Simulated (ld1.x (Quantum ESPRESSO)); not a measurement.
# actinium (Ac), TM: configuration errors across variants

ld1.x (Quantum ESPRESSO) 7.5 input, shortened:

```
&input
   title='Ac', zed=89., rel=1, dft='PBE', iswitch=3,
   config='[Rn] 5f0 6d1 7s1 7p0'
 /
 &inputp
   pseudotype=2, tm=.true., lloc=3,
   nlcc=.true., rcore=1.50
 /
4
7S  1  0   1.00   0.00  3.25  3.25  0.0
7P  2  1   0.00   0.00  3.95  3.95  0.0
6D  3  2   1.00   0.00  3.50  3.50  0.0
5F  4  3   0.00   0.00  2.30  2.30  0.0
 &test
   configts(1)='5f0 6d1 7s1 7p0'
 /
```

All-electron excitation energies from the reference (eV): (1) 5f0 6d1 7s2 7p0 -6.259; (2) 5f0 6d1 7s0 7p0 11.250; (3) 5f0 6d1 7s1.5 7p0 -3.721; (4) 5f0 6d1 7s0 7p1 3.560; (5) 5f0 6d0 7s2 7p0 -1.136; (6) 5f0 6d2 7s0 7p0 1.302; (7) 5f0 6d2 7s1 7p0 -4.514.

Tests that are not counted but printed errors over 1 eV. “wave 7s (bound): rc 3.25 bohr becomes 7s (bound): rc 2.26 bohr”: 5f0 6d1 7s2 7p0 (solver errors, printed error -21.6 eV).

A true bound ghost makes a file unfit for plane-wave use even where its test errors are small: the radial tests pick states by their node count and pass the ghost by. Where a test does run into it, the solver fails or the error is huge.

Errors AE − PS in meV (a dash: test not solved or not reliable):

```csv
change,(1),(2),(3),(4),(5),(6),(7),bound ghosts
base,-5.0,-29,-1.5,-26,-45,-39,-32,"s, p"
wave 7s (bound): rc 3.25 bohr becomes 7s (bound): rc 2.26 bohr,–,-86,-7.6,-83,-81,-71,-33,"p, s"
wave 7s (bound): rc 3.25 bohr becomes 7s (bound): rc 2.62 bohr,-12,-47,-3.8,-45,-38,-35,-32,"p, s"
wave 7s (bound): rc 3.25 bohr becomes 7s (bound): rc 3.76 bohr,-5.0,-28,-1.5,-25,-52,-44,-33,"s, p"
wave 7s (bound): rc 3.25 bohr becomes 7s (bound): rc 4.16 bohr,-5.2,-30,-1.6,-27,-46,-40,-32,"s, p"
wave 7s (bound): rc 3.25 bohr becomes 7s (bound): rc 4.64 bohr,-6.6,-40,-2.2,-36,-32,-30,-29,"s, p"
```

(1) Give the same row for: wave 7s (bound): rc 3.25 bohr becomes 7s (bound): rc 3.10 bohr.

## Answers

(1) -5.3, -30, -1.6, -27, -40, -35, -32; bound ghosts: s, p.

Time and hardware: 7 timed runs behind this took 1.9 to 2.3 s of wall time each (median 1.9 s), on one thread (processor not recorded).
